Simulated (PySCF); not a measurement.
Isomers of C5H10OSi.

All values: CAM-B3LYP/def2-SVPD (PySCF) at GFN2-xTB geometries, gas phase, one conformer each. Core orbitals are frozen in the response; Δα² is half the sum of the squared differences of the principal polarisabilities.

**Question.** Rank by HOMO energy, highest first.
A. `[CH2:1]=[C:2]1[SiH2:3][C@H:4]1[CH2:5][O:6][CH3:7]` with Si3–C4–C5–O6 -59°, C4–C5–O6–C7 -68°
B. `[CH2:1]=[C:2]1[C@@H:3]([OH:4])[C@H:5]1[SiH2:6][CH3:7]` with C2–C3–O4–H -60°, C3–C5–Si6–C7 -73°
C. `[CH3:1][SiH2:2][O:3][C@:4]12[CH2:5][C@H:6]1[CH2:7]2` with C1–Si2–O3–C4 -172°, Si2–O3–C4–C5 -134°
D. `[CH2:1]=[C:2]1[C@@H:3]([CH2:4][SiH3:5])[C@H:6]1[OH:7]` with C2–C3–C4–Si5 144°, C3–C6–O7–H 44°
E. `[CH2:1]=[CH:2][C@@H:3]([CH:4]=[O:5])[CH2:6][SiH3:7]` with C1–C2–C3–C4 111°, C2–C3–C4–O5 120°, C2–C3–C6–Si7 171°
F. `[CH2:1]=[C:2]([CH3:3])[C@H:4]1[O:5][CH2:6][SiH2:7]1` with C1–C2–C4–O5 148°

**Answer.** C (-7.92 eV), F (-8.06 eV), A (-8.36 eV), D (-8.62 eV), B (-8.76 eV), E (-8.91 eV).

**Question.** Rank by polarisability anisotropy Δα, lowest first.
A. `[CH2:1]=[C:2]([CH3:3])[C@H:4]1[O:5][CH2:6][SiH2:7]1` with C1–C2–C4–O5 148°
B. `[CH2:1]=[C:2]1[C@@H:3]([OH:4])[C@H:5]1[SiH2:6][CH3:7]` with C2–C3–O4–H -60°, C3–C5–Si6–C7 -73°
C. `[CH3:1][SiH2:2][O:3][C@:4]12[CH2:5][C@H:6]1[CH2:7]2` with C1–Si2–O3–C4 -172°, Si2–O3–C4–C5 -134°
D. `[CH2:1]=[C:2]1[C@@H:3]([CH2:4][SiH3:5])[C@H:6]1[OH:7]` with C2–C3–C4–Si5 144°, C3–C6–O7–H 44°
E. `[CH3:1][C:2](=[O:3])[C@@H:4]1[CH2:5][C@@H:6]1[SiH3:7]` with C1–C2–C4–C5 -129°
F. `[CH2:1]=[C:2]1[CH2:3][O:4][CH2:5][CH2:6][SiH2:7]1` with C1–C2–C3–O4 129°, C2–C3–O4–C5 70°, C3–O4–C5–C6 -75°, O4–C5–C6–Si7 56°

**Answer.** C (2.66 Å³), E (3.57 Å³), A (4.08 Å³), F (4.33 Å³), B (5.12 Å³), D (5.54 Å³).

**Question.** Rank by HOMO–LUMO gap, lowest first.
A. `[CH2:1]=[C:2]1[CH2:3][O:4][CH2:5][CH2:6][SiH2:7]1` with C1–C2–C3–O4 129°, C2–C3–O4–C5 70°, C3–O4–C5–C6 -75°, O4–C5–C6–Si7 56°
B. `[CH2:1]=[CH:2][C@@H:3]([CH:4]=[O:5])[CH2:6][SiH3:7]` with C1–C2–C3–C4 111°, C2–C3–C4–O5 120°, C2–C3–C6–Si7 171°
C. `[CH3:1][C@H:2]1[CH:3]=[CH:4][O:5][SiH2:6][CH2:7]1` with C1–C2–C3–C4 160°, C3–C4–O5–Si6 -11°, C4–O5–Si6–C7 -9°, O5–Si6–C7–C2 39°
D. `[CH3:1][SiH2:2][O:3][C@:4]12[CH2:5][C@H:6]1[CH2:7]2` with C1–Si2–O3–C4 -172°, Si2–O3–C4–C5 -134°
E. `[CH2:1]=[C:2]([CH3:3])[C@@H:4]1[CH2:5][O:6][SiH2:7]1` with C1–C2–C4–C5 -145°

**Answer.** E (8.58 eV), B (8.86 eV), C (9.07 eV), D (9.24 eV), A (9.58 eV).

All values together:

```json
{"SMILES": "CC(=O)[C@@H]1C[C@@H]1[SiH3]", "μ (D)": "3.85", "HOMO (eV)": "-8.96", "LUMO (eV)": "0.37", "α (Å³)": "12.72", "Δα (Å³)": "3.57"}
{"SMILES": "C[SiH2]O[C@]12C[C@H]1C2", "μ (D)": "0.56", "HOMO (eV)": "-7.92", "LUMO (eV)": "1.32", "α (Å³)": "12.45", "Δα (Å³)": "2.66"}
{"SMILES": "C=C[C@@H](C=O)C[SiH3]", "μ (D)": "2.75", "HOMO (eV)": "-8.91", "LUMO (eV)": "-0.05", "α (Å³)": "13.33", "Δα (Å³)": "5.10"}
{"SMILES": "C=C1[C@@H](C[SiH3])[C@H]1O", "μ (D)": "1.75", "HOMO (eV)": "-8.62", "LUMO (eV)": "0.55", "α (Å³)": "13.48", "Δα (Å³)": "5.54"}
{"SMILES": "C[C@H]1C=CO[SiH2]C1", "μ (D)": "1.32", "HOMO (eV)": "-7.90", "LUMO (eV)": "1.17", "α (Å³)": "12.43", "Δα (Å³)": "4.09"}
{"SMILES": "C=C(C)[C@@H]1CO[SiH2]1", "μ (D)": "1.07", "HOMO (eV)": "-8.05", "LUMO (eV)": "0.53", "α (Å³)": "12.75", "Δα (Å³)": "3.33"}
{"SMILES": "C=C1[C@@H](O)[C@H]1[SiH2]C", "μ (D)": "1.13", "HOMO (eV)": "-8.76", "LUMO (eV)": "0.75", "α (Å³)": "13.42", "Δα (Å³)": "5.12"}
{"SMILES": "C=C(C)[C@H]1OC[SiH2]1", "μ (D)": "1.98", "HOMO (eV)": "-8.06", "LUMO (eV)": "0.55", "α (Å³)": "13.20", "Δα (Å³)": "4.08"}
{"SMILES": "C=C1COCC[SiH2]1", "μ (D)": "1.00", "HOMO (eV)": "-8.79", "LUMO (eV)": "0.78", "α (Å³)": "12.99", "Δα (Å³)": "4.33"}
{"SMILES": "C=C1[SiH2][C@H]1COC", "μ (D)": "1.16", "HOMO (eV)": "-8.36", "LUMO (eV)": "0.60", "α (Å³)": "13.84", "Δα (Å³)": "5.07"}
```

Conformers: `[CH3:1][C:2](=[O:3])[C@@H:4]1[CH2:5][C@@H:6]1[SiH3:7]` with C1–C2–C4–C5 -129°; `[CH3:1][SiH2:2][O:3][C@:4]12[CH2:5][C@H:6]1[CH2:7]2` with C1–Si2–O3–C4 -172°, Si2–O3–C4–C5 -134°; `[CH2:1]=[CH:2][C@@H:3]([CH:4]=[O:5])[CH2:6][SiH3:7]` with C1–C2–C3–C4 111°, C2–C3–C4–O5 120°, C2–C3–C6–Si7 171°; `[CH2:1]=[C:2]1[C@@H:3]([CH2:4][SiH3:5])[C@H:6]1[OH:7]` with C2–C3–C4–Si5 144°, C3–C6–O7–H 44°; `[CH3:1][C@H:2]1[CH:3]=[CH:4][O:5][SiH2:6][CH2:7]1` with C1–C2–C3–C4 160°, C3–C4–O5–Si6 -11°, C4–O5–Si6–C7 -9°, O5–Si6–C7–C2 39°; `[CH2:1]=[C:2]([CH3:3])[C@@H:4]1[CH2:5][O:6][SiH2:7]1` with C1–C2–C4–C5 -145°; `[CH2:1]=[C:2]1[C@@H:3]([OH:4])[C@H:5]1[SiH2:6][CH3:7]` with C2–C3–O4–H -60°, C3–C5–Si6–C7 -73°; `[CH2:1]=[C:2]([CH3:3])[C@H:4]1[O:5][CH2:6][SiH2:7]1` with C1–C2–C4–O5 148°; `[CH2:1]=[C:2]1[CH2:3][O:4][CH2:5][CH2:6][SiH2:7]1` with C1–C2–C3–O4 129°, C2–C3–O4–C5 70°, C3–O4–C5–C6 -75°, O4–C5–C6–Si7 56°; `[CH2:1]=[C:2]1[SiH2:3][C@H:4]1[CH2:5][O:6][CH3:7]` with Si3–C4–C5–O6 -59°, C4–C5–O6–C7 -68°.

Run times: 10 timed runs behind this (TDDFT CAM-B3LYP/def2-SVPD; inputs of 17 atoms) needed 84 s to 1.8 min of wall time each (median 95 s), on one thread of various Arm Neoverse and Intel Xeon processors. The hosts were shared with other jobs.
